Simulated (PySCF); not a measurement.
# Two-component Hartree-Fock for Cm⁹³⁺ (curium, charge +93)

Start: [He] 2s1; 2s1/2 filled at m_j = +1/2. Calculated with PySCF 2.14 in an uncontracted even-tempered set (16 s from 100 bohr⁻², ratio 2.4; 13 p from 130 bohr⁻², ratio 2.4; 5 d from 400 bohr⁻², ratio 2.6; 4 f from 600 bohr⁻², ratio 2.6): generalised Hartree-Fock with the X2C-1e Hamiltonian and a Gaussian nucleus; one run each with spin-orbit coupling (SO) switched off, then screened by Boettger's factors.

| spinor shell | electrons | ε, spin-free (eV) | ε, screened SO (eV) | weight of nominal j (screened SO) | rms radius, screened SO (bohr) |
| --- | --- | --- | --- | --- | --- |
| 1s1/2 | 2 | -143097.7 | -143097.7 | 1.000 | 0.0142 |
| 2s1/2 | 1 | -36561.0 | -36561.0 | 1.000 | 0.0557 |

| quantity | spin-free | screened SO |
| --- | --- | --- |
| E (hartree) | -11994.72543 | -11994.72543 |
| M_J | 1/2 | 1/2 |
| ⟨J²⟩ | 0.750 | 0.750 |
| ⟨L²⟩ | 0.000 | 0.000 |
| ⟨S²⟩ | 0.750 | 0.750 |

Each row is a mean over spinors that exchange with the open shell spreads, by up to 127.30 eV (1s1/2).

Breit and QED terms are absent; they matter most for the inner s and p1/2 levels.

Densities and radii are taken from the X2C orbitals without a picture-change correction, which distorts them close to the nucleus.

Without spin-orbit coupling the j labels of p, d and f shells carry no meaning; the spin-free column gives the mean over the occupied spinors of each nl shell.
